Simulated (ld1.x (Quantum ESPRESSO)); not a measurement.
Pseudopotential generation for scandium (Sc): ultrasoft, PBE, scalar-relativistic.

The input file (ld1.x (Quantum ESPRESSO) 7.5):

```
&input
   title='Sc', zed=21., rel=1, dft='PBE', iswitch=3,
   config='[Ar] 3d1.5 4s1.5 4p0',
   nld=3, rlderiv=2.75, eminld=-4.0, emaxld=5.0, deld=0.02
 /
 &inputp
   pseudotype=3, tm=.true., lloc=-2, rcloc=1.80,
   nlcc=.false.,
   file_pseudopw='Sc.UPF', file_wfcaegen='ae.wfc', file_wfcncgen='nc.wfc', file_beta='beta', file_chi='chi', file_wfcusgen='us.wfc'
 /
6
4S  1  0   1.50   0.00  1.80  2.35  0.0
4S  1  0   0.00   0.10  1.80  2.35  0.0
3P  2  1   6.00   0.00  1.95  2.55  0.0
4P  3  1   0.00   0.00  1.95  2.55  0.0
3D  3  2   1.50   0.00  2.00  2.55  0.0
3D  3  2   0.00   0.70  2.00  2.55  0.0
 &test
   configts(1)='3p6 3d1.5 4s1.5 4p0'
 /
```

Command:

```bash
ld1.x < Sc.in > Sc.out
```

Resulting log (shortened: banner, matrices, multipoles, cross overlaps and the repeated all-electron block are left out):

```
[... start of the log left out ...]
      Wfc   4S  rcut= 1.787  Using Troullier-Martins method
      Wfc-us  4S rcutus= 2.352  Estimated cut-off energy=    21.81 Ry

      Wfc   3P  rcut= 1.926  Using Troullier-Martins method
      Wfc-us  3P rcutus= 2.536  Estimated cut-off energy=    13.63 Ry

      Wfc   4P  rcut= 1.926  Using Troullier-Martins method
      Wfc-us  4P rcutus= 2.536  Estimated cut-off energy=    25.87 Ry

      Wfc   3D  rcut= 2.025  Using Troullier-Martins method
      Wfc-us  3D rcutus= 2.536  Estimated cut-off energy=    17.85 Ry

      Wfc   3D  rcut= 2.025  Using Troullier-Martins method
      Wfc-us  3D rcutus= 2.536  Estimated cut-off energy=    32.30 Ry

       Warning: n=2, l=1 expected 0 nodes, found 1
       Setting wfc to zero for this iteration
       (This warning will only be printed once per wavefunction)

       Warning: n=1, l=0 expected 0 nodes, found 1
       Setting wfc to zero for this iteration
       (This warning will only be printed once per wavefunction)

       Zero norm: self consistency problem; state:  3 (l=  0, j=0.0)

     ------------------- End of pseudopotential generation -------------------

     Computing logarithmic derivative in   2.75040
       Zero norm: self consistency problem; state:  1 (l=  1, j=0.0)

 %%%%%%%%%%%%%%%%%%%%%%%%%%%%%%%%%%%%%%%%%%%%%%%%%%%%%%%%%%%%%%%%%%%%%%%%%%%%%%
     Error in routine chargeps (1):
     negative rho
 %%%%%%%%%%%%%%%%%%%%%%%%%%%%%%%%%%%%%%%%%%%%%%%%%%%%%%%%%%%%%%%%%%%%%%%%%%%%%%

     stopping ...
```

The run stopped because the pseudo-density turned negative during the self-consistent test, most likely because a state had been found with a wrong node count and its wave set to zero before.

The run took about 0.59 s on one core of a shared server CPU.
